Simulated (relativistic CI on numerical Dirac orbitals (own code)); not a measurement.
# Line list: Electric-dipole lines, Ac39+

Method of calculation: Dirac-Coulomb-Breit CI, orbitals from a KLI potential per configuration, a model potential for QED, unscaled Slater integrals (own radial code, finite nucleus).

Configurations in the expansion (outside the closed core [Ar] 3d10): 4s²4p⁶4d¹⁰4f⁴, 4s²4p⁶4d¹⁰4f³5s, 4s²4p⁵4d¹⁰4f⁵, 4s²4p⁶4d¹⁰4f²5s², 4s²4p⁶4d¹⁰4f²5s5p, 4s4p⁶4d¹⁰4f⁵, 4s²4p⁶4d¹⁰4f³5d, 4s²4p⁶4d¹⁰4f²5p², 4s²4p⁶4d⁹4f³5s², 4s²4p⁶4d¹⁰4f³6s. Levels of other configurations are missing.

```
λ vac (nm)                   Lower                       Upper   A (s⁻¹)  E lower (eV)  E upper (eV)
    2.1255   4s²4p⁶4d¹⁰4f⁴ ⁵I4 [1]  4s²4p⁶4d¹⁰4f³5d ³G°3 [198]  8.86e+11         0.000       583.313
    2.1451   4s²4p⁶4d¹⁰4f⁴ ⁵I4 [1]  4s²4p⁶4d¹⁰4f³5d ³G°3 [193]  3.25e+11         0.000       577.994
    2.1452   4s²4p⁶4d¹⁰4f⁴ ⁵I4 [1]  4s²4p⁶4d¹⁰4f³5d ³H°4 [192]  1.26e+12         0.000       577.954
    2.1459   4s²4p⁶4d¹⁰4f⁴ ³F2 [2]  4s²4p⁶4d¹⁰4f³5d ³F°2 [200]  6.38e+11         5.908       583.674
    2.1473   4s²4p⁶4d¹⁰4f⁴ ³F2 [2]  4s²4p⁶4d¹⁰4f³5d ³G°3 [198]  4.42e+10         5.908       583.313
    2.1533   4s²4p⁶4d¹⁰4f⁴ ⁵I4 [1]  4s²4p⁶4d¹⁰4f³5d ⁵K°5 [191]  2.67e+11         0.000       575.774
    2.1672   4s²4p⁶4d¹⁰4f⁴ ³F2 [2]  4s²4p⁶4d¹⁰4f³5d ³G°3 [193]  5.18e+11         5.908       577.994
    2.1704   4s²4p⁶4d¹⁰4f⁴ ⁵I4 [4]  4s²4p⁶4d¹⁰4f³5d ³G°3 [198]  1.20e+10        12.055       583.313
    2.1719   4s²4p⁶4d¹⁰4f⁴ ⁵F1 [6]  4s²4p⁶4d¹⁰4f³5d ³F°2 [200]  3.05e+09        12.830       583.674
    2.1759   4s²4p⁶4d¹⁰4f⁴ ⁵I5 [3]  4s²4p⁶4d¹⁰4f³5d ³H°4 [192]  1.30e+09         8.151       577.954
    2.1778   4s²4p⁶4d¹⁰4f⁴ ³G3 [8]  4s²4p⁶4d¹⁰4f³5d ³F°2 [200]  5.52e+09        14.354       583.674
    2.1781   4s²4p⁶4d¹⁰4f⁴ ⁵F1 [6]  4s²4p⁶4d¹⁰4f³5d ³P°0 [196]  1.89e+10        12.830       582.054
    2.1791   4s²4p⁶4d¹⁰4f⁴ ³G3 [8]  4s²4p⁶4d¹⁰4f³5d ³G°3 [198]  6.11e+08        14.354       583.313
    2.1807  4s²4p⁶4d¹⁰4f⁴ ⁵G2 [10]  4s²4p⁶4d¹⁰4f³5d ³G°3 [198]  9.22e+08        14.760       583.313
    2.1818  4s²4p⁶4d¹⁰4f⁴ ⁵G3 [11]  4s²4p⁶4d¹⁰4f³5d ³F°2 [200]  5.57e+09        15.406       583.674
    2.1843   4s²4p⁶4d¹⁰4f⁴ ⁵I5 [3]  4s²4p⁶4d¹⁰4f³5d ⁵K°5 [191]  1.07e+09         8.151       575.774
    2.1843  4s²4p⁶4d¹⁰4f⁴ ⁵S2 [12]  4s²4p⁶4d¹⁰4f³5d ³F°2 [200]  2.93e+09        16.060       583.674
    2.1908   4s²4p⁶4d¹⁰4f⁴ ⁵I4 [4]  4s²4p⁶4d¹⁰4f³5d ³G°3 [193]  1.08e+10        12.055       577.994
    2.1909   4s²4p⁶4d¹⁰4f⁴ ⁵I4 [4]  4s²4p⁶4d¹⁰4f³5d ³H°4 [192]  2.64e+10        12.055       577.954
    2.1994   4s²4p⁶4d¹⁰4f⁴ ⁵I4 [4]  4s²4p⁶4d¹⁰4f³5d ⁵K°5 [191]  7.63e+09        12.055       575.774
    2.1997   4s²4p⁶4d¹⁰4f⁴ ³G3 [8]  4s²4p⁶4d¹⁰4f³5d ³G°3 [193]  9.51e+09        14.354       577.994
    2.1999   4s²4p⁶4d¹⁰4f⁴ ³G3 [8]  4s²4p⁶4d¹⁰4f³5d ³H°4 [192]  1.07e+10        14.354       577.954
    2.1999   4s²4p⁶4d¹⁰4f⁴ ⁵I6 [5]  4s²4p⁶4d¹⁰4f³5d ⁵K°5 [191]  6.95e+09        12.191       575.774
    2.2009   4s²4p⁶4d¹⁰4f⁴ ⁵I6 [5]  4s²4p⁶4d¹⁰4f³5d ⁵L°6 [190]  1.51e+09        12.191       575.523
    2.2013  4s²4p⁶4d¹⁰4f⁴ ⁵G2 [10]  4s²4p⁶4d¹⁰4f³5d ³G°3 [193]  1.66e+10        14.760       577.994
    2.2040  4s²4p⁶4d¹⁰4f⁴ ⁵G3 [11]  4s²4p⁶4d¹⁰4f³5d ³H°4 [192]  1.13e+09        15.406       577.954
    2.2064  4s²4p⁶4d¹⁰4f⁴ ⁵S2 [12]  4s²4p⁶4d¹⁰4f³5d ³G°3 [193]  1.53e+09        16.060       577.994
    2.2067   4s²4p⁶4d¹⁰4f⁴ ³K7 [7]  4s²4p⁶4d¹⁰4f³5d ⁵L°6 [190]  3.04e+09        13.678       575.523
    2.2174  4s²4p⁶4d¹⁰4f⁴ ⁵G4 [20]  4s²4p⁶4d¹⁰4f³5d ³G°3 [198]  2.07e+09        24.172       583.313
    2.2187  4s²4p⁶4d¹⁰4f⁴ ⁵F2 [22]  4s²4p⁶4d¹⁰4f³5d ³F°2 [200]  2.29e+09        24.871       583.674
    2.2233  4s²4p⁶4d¹⁰4f⁴ ³G5 [14]  4s²4p⁶4d¹⁰4f³5d ⁵K°5 [191]  1.28e+09        18.110       575.774
    2.2243  4s²4p⁶4d¹⁰4f⁴ ³G5 [14]  4s²4p⁶4d¹⁰4f³5d ⁵L°6 [190]  7.81e+08        18.110       575.523
    2.2249  4s²4p⁶4d¹⁰4f⁴ ⁵F4 [16]  4s²4p⁶4d¹⁰4f³5d ³G°3 [193]  1.30e+09        20.739       577.994
    2.2251  4s²4p⁶4d¹⁰4f⁴ ⁵F4 [16]  4s²4p⁶4d¹⁰4f³5d ³H°4 [192]  3.62e+09        20.739       577.954
    2.2254  4s²4p⁶4d¹⁰4f⁴ ⁵D3 [29]  4s²4p⁶4d¹⁰4f³5d ³F°2 [200]  1.92e+09        26.542       583.674
    2.2310  4s²4p⁶4d¹⁰4f⁴ ³K6 [15]  4s²4p⁶4d¹⁰4f³5d ⁵K°5 [191]  2.30e+09        20.042       575.774
    2.2320  4s²4p⁶4d¹⁰4f⁴ ³K6 [15]  4s²4p⁶4d¹⁰4f³5d ⁵L°6 [190]  5.43e+08        20.042       575.523
    2.2338  4s²4p⁶4d¹⁰4f⁴ ⁵F4 [16]  4s²4p⁶4d¹⁰4f³5d ⁵K°5 [191]  6.01e+08        20.739       575.774
    2.2392  4s²4p⁶4d¹⁰4f⁴ ⁵I7 [17]  4s²4p⁶4d¹⁰4f³5d ⁵L°6 [190]  6.83e+08        21.833       575.523
    2.2399  4s²4p⁶4d¹⁰4f⁴ ³H4 [21]  4s²4p⁶4d¹⁰4f³5d ³H°4 [192]  1.01e+09        24.436       577.954
    2.2431  4s²4p⁶4d¹⁰4f⁴ ³F3 [40]  4s²4p⁶4d¹⁰4f³5d ³F°2 [200]  3.58e+09        30.941       583.674
    2.2488  4s²4p⁶4d¹⁰4f⁴ ³H4 [21]  4s²4p⁶4d¹⁰4f³5d ⁵K°5 [191]  9.15e+08        24.436       575.774
    2.2556  4s²4p⁶4d¹⁰4f⁴ ³H6 [27]  4s²4p⁶4d¹⁰4f³5d ⁵L°6 [190]  1.04e+09        25.845       575.523
    2.2582  4s²4p⁶4d¹⁰4f⁴ ³F2 [37]  4s²4p⁶4d¹⁰4f³5d ³G°3 [193]  3.52e+09        28.956       577.994
    2.2718  4s²4p⁶4d¹⁰4f⁴ ³H4 [42]  4s²4p⁶4d¹⁰4f³5d ³H°4 [192]  1.74e+09        32.212       577.954
```

Terms are leading LS components. Brackets give the number of a level in order of energy, since labels repeat. The list gives strong lines, with weight on those to low levels, without lines whose two gauges differ by over a factor of 2.5, among the lowest 200 of 2929 levels, so that lines to higher ones, which can be the strongest, are missing. Levels whose partners in the same complex of configurations lie outside the list can be far off, and so can their lines. Rates are taken at the computed energies, electric ones in the length gauge.

At this charge energies of transitions that change n are usually good to better than 1 %, and those within a shell (Δn = 0) to a few per cent. Terms inside the open d or f shell come out 10 to 20 % too wide with unscaled integrals.

LS names give the leading component of a level, which can be under half, so a name can repeat, a term be missing and a line seem to break the LS rules.

Time and hardware: the run behind this took 2.2 s (wall time) on one thread (processor not recorded).
